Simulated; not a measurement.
An input meant for Li₆H₅ (charge 0, quartet).

```yaml
crystal:
  periodic: [true, true, true]
  atoms:
    - {symbol: Li, position_ang: [-1.600402, -0.611517, 1.120899]}
    - {symbol: Li, position_ang: [-1.516129, 1.308711, -0.428039]}
    - {symbol: Li, position_ang: [1.904568, -1.364705, 0.535895]}
    - {symbol: Li, position_ang: [0.448873, 0.952251, 1.204544]}
    - {symbol: Li, position_ang: [1.996141, 0.706932, -1.130041]}
    - {symbol: Li, position_ang: [-0.119163, -0.789317, -0.985643]}
    - {symbol: H, position_ang: [1.690069, -1.071687, -1.235807]}
    - {symbol: H, position_ang: [-1.363947, 1.169360, 1.373282]}
    - {symbol: H, position_ang: [0.185939, -0.996477, 0.973322]}
    - {symbol: H, position_ang: [0.280528, 1.151609, -0.758198]}
    - {symbol: H, position_ang: [-1.906488, -0.455159, -0.670213]}
basis:
  gaussian: {orbitals: def2-SVPD}
magnetization: {spin_polarized: true, initial_magnetization: 3}
hamiltonian: {xc: {name: SVWN5}}
scf: {omitted_lower_state_checks: [starts]}
output: {forces: true}
```

```sh
$ dft run in.yaml --threads 4 --pin off --events-out ev --progress --plain --max-ram 3916MiB
```

Shortened log:

```
Error: YAML parse error: error: line 2 column 3: crystal: missing field `lattice` (a structure is typed as `lattice` and `atoms`, a molecule's as `atoms` in Å alone, or read from a run's directory, `checkpoint`)
 --> <input>:2:3
1 | crystal:
2 |   periodic: [true, true, true]
3 |   atoms:
4 |     - {symbol: Li, position_ang: [-1.600402, -0.611517, 1.120899]}
```

In this input the species is marked periodic without a cell. The input was rejected before any iteration.

Time and hardware: the calculation behind this (11 atoms in its input) lasted 0.05 s of wall time on 4 threads of Arm Neoverse V2. The host was shared, and the program was a development build.
